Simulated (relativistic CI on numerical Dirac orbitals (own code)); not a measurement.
**Calculated levels, Cf LXX**

Method of calculation: Dirac-Coulomb-Breit CI, orbitals from a KLI potential per configuration, QED by a radiative potential, unscaled Slater integrals (own radial code, finite nucleus).

Configurations in the expansion (outside the closed core [Ar]): 3d¹⁰4s, 3d¹⁰4p, 3d¹⁰4d, 3d¹⁰4f, 3d¹⁰5s, 3d¹⁰5p, 3d¹⁰5d, 3d¹⁰5f, 3d¹⁰5g, 3d⁹4s², 3d¹⁰6s, 3d¹⁰6p, 3d¹⁰6d, 3d⁹4s4p, 3d¹⁰6f, 3d¹⁰7s, 3d⁹4s4d, 3d¹⁰8s, 3d⁹4s4f, 3d⁹4s5s, 3d⁹4s5p, 3d⁹4s5d, 3d⁹4s5f. Double excitations out of closed p, d and f shells are left out; levels of such configurations are missing from the list, as are those of other unlisted configurations, and high levels can miss mixing partners.

The lowest level is 3d¹⁰4s ²S1/2, with 100 % of that term; Hund's rules for 3d¹⁰4s give ²S with J = 1/2, in agreement.

| No. | Configuration | Term | J | E (eV) | % | Next component (%) | Landé g | Lifetime (s) |
| --- | --- | --- | --- | --- | --- | --- | --- | --- |
| 1 | 3d¹⁰4s | ²S | 1/2 | 0.00 | 100 |  | 1.987 |  |
| 2 | 3d¹⁰4p | ²P° | 1/2 | 164.88 | 100 |  | 0.650 | 9.89e-12 |
| 3 | 3d¹⁰4p | ²P° | 3/2 | 621.20 | 100 |  | 1.323 | 1.72e-13 |
| 4 | 3d¹⁰4d | ²D | 3/2 | 854.92 | 100 |  | 0.789 | 1.30e-13 |
| 5 | 3d¹⁰4d | ²D | 5/2 | 945.87 | 100 |  | 1.190 | 9.49e-13 |
| 6 | 3d¹⁰4f | ²F° | 5/2 | 1188.10 | 100 |  | 0.847 | 1.24e-12 |
| 7 | 3d¹⁰4f | ²F° | 7/2 | 1216.06 | 100 |  | 1.134 | 2.22e-12 |
| 8 | 3d¹⁰5s | ²S | 1/2 | 2195.62 | 100 |  | 1.993 | 1.89e-14 |
| 9 | 3d¹⁰5p | ²P° | 1/2 | 2276.63 | 100 |  | 0.657 | 2.05e-14 |
| 10 | 3d¹⁰5p | ²P° | 3/2 | 2494.33 | 100 |  | 1.327 | 4.91e-14 |
| 11 | 3d¹⁰5d | ²D | 3/2 | 2607.42 | 100 |  | 0.793 | 3.88e-14 |
| 12 | 3d¹⁰5d | ²D | 5/2 | 2652.22 | 100 |  | 1.194 | 2.84e-14 |
| 13 | 3d¹⁰5f | ²F° | 5/2 | 2761.01 | 100 |  | 0.851 | 1.57e-14 |
| 14 | 3d¹⁰5f | ²F° | 7/2 | 2776.53 | 100 |  | 1.137 | 1.56e-14 |
| 15 | 3d¹⁰5g | ²G | 7/2 | 2836.58 | 100 |  | 0.883 | 8.77e-15 |
| 16 | 3d¹⁰5g | ²G | 9/2 | 2843.59 | 100 |  | 1.106 | 8.91e-15 |
| 17 | 3d⁹4s² | ²D | 5/2 | 3067.34 | 100 |  | 1.179 | 2.39e-11 |
| 18 | 3d⁹4s4p | ⁴D° | 5/2 | 3209.62 | 29 | 28 ⁴P° | 1.249 | 7.31e-11 |
| 19 | 3d⁹4s4p | ²F° | 7/2 | 3222.10 | 41 | 36 ⁴F° | 1.223 | 1.98e-11 |
| 20 | 3d⁹4s4p | ²F° | 5/2 | 3223.24 | 38 | 27 ²D° | 1.131 | 1.21e-11 |
| 21 | 3d⁹4s4p | ²P° | 3/2 | 3224.41 | 38 | 31 ²D° | 1.124 | 8.79e-12 |
| 22 | 3d¹⁰6s | ²S | 1/2 | 3300.04 | 100 |  | 1.996 | 2.16e-14 |
| 23 | 3d⁹4s² | ²D | 3/2 | 3320.92 | 100 |  | 0.776 | 2.06e-11 |
| 24 | 3d¹⁰6p | ²P° | 1/2 | 3345.33 | 100 |  | 0.660 | 2.26e-14 |
| 25 | 3d⁹4s4p | ⁴F° | 3/2 | 3463.61 | 63 | 17 ²D° | 0.622 | 1.68e-13 |
| 26 | 3d¹⁰6p | ²P° | 3/2 | 3466.05 | 100 |  | 1.328 | 4.97e-14 |
| 27 | 3d⁹4s4p | ²F° | 5/2 | 3475.96 | 40 | 35 ⁴F° | 0.997 | 1.12e-11 |
| 28 | 3d⁹4s4p | ²P° | 3/2 | 3479.11 | 29 | 26 ²D° | 1.082 | 3.01e-14 |
| 29 | 3d⁹4s4p | ⁴D° | 1/2 | 3480.29 | 53 | 41 ²P° | 0.412 | 2.60e-14 |
| 30 | 3d¹⁰6d | ²D | 3/2 | 3529.19 | 100 |  | 0.795 | 3.81e-14 |

Energies count from the lowest computed level; ° marks odd parity; lifetimes are radiative, by E1, M1, E2, M2, E3 decay to levels of this space only.

The mean weight of the leading LS term, summed over parents, in these 30 levels is 84 %, and that of the leading jj configuration (from the same eigenvectors) 100 %, so jj coupling describes them better and the LS labels are nominal.

At this charge energies of transitions that change n are usually good to better than 1 %, and those within a shell (Δn = 0) to a few per cent.

LS names give the leading component of a level, which can be under half, so a name can repeat, a term be missing and a line seem to break the LS rules.

Run time: the run behind this took 1.3 s (wall time) on one thread of Arm Neoverse V2. The host was shared with other jobs, which can slow a run.
